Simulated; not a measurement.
Two isomers of C3H7BO: A = `BC1(O)CC1`, B = `C=COBC`.

Isolated molecules relaxed with PBE0-D4/def2-TZVP; ΔE leaves out vibrations. CBS: MP2 limit from def2 TZ/QZ plus the TZ coupled-cluster correction, frozen cores. DFT in def2-TZVPP. B3LYP here is the variant with VWN-RPA as its local correlation; programs differ in this. Each species was taken in one conformer, which may not be the lowest.

Task: Which is lower in electronic energy at CCSD(T)/CBS, and by how much? (Best estimate.)

Result: Computed: B, by 193.5 kJ/mol.

Task: Give E(B) − E(A) in kJ/mol with r2SCAN-D4, PBE0-D4, PBE-D4, B2PLYP, B3LYP, CCSD(T)/def2-TZVPP, ωB97M-V. (An estimate is asked.)

Result: The calculation gave: r2SCAN-D4 -184.0, PBE0-D4 -173.8, PBE-D4 -174.1, B2PLYP -203.6, B3LYP -211.8, CCSD(T)/def2-TZVPP -193.3, ωB97M-V -187.5. None reverses the order clearly.

Largest T1 diagnostic: 0.013.

In def2-TZVPP, CCSD(T) changes the Hartree–Fock value by +44.8 kJ/mol (the triples alone add +5.9 kJ/mol) and MP2 changes it by +59.7 kJ/mol.

Wall times of runs on species here (12 atoms): PBE-D4/def2-TZVPP single point (2 runs), 2.3 to 2.4 s each; CCSD(T)/def2-TZVPP single point (2 runs), 2.2 to 2.3 min each. They ran on 4 threads of Arm Neoverse V1. The hosts were shared, so the times are rough. The program was a development build.
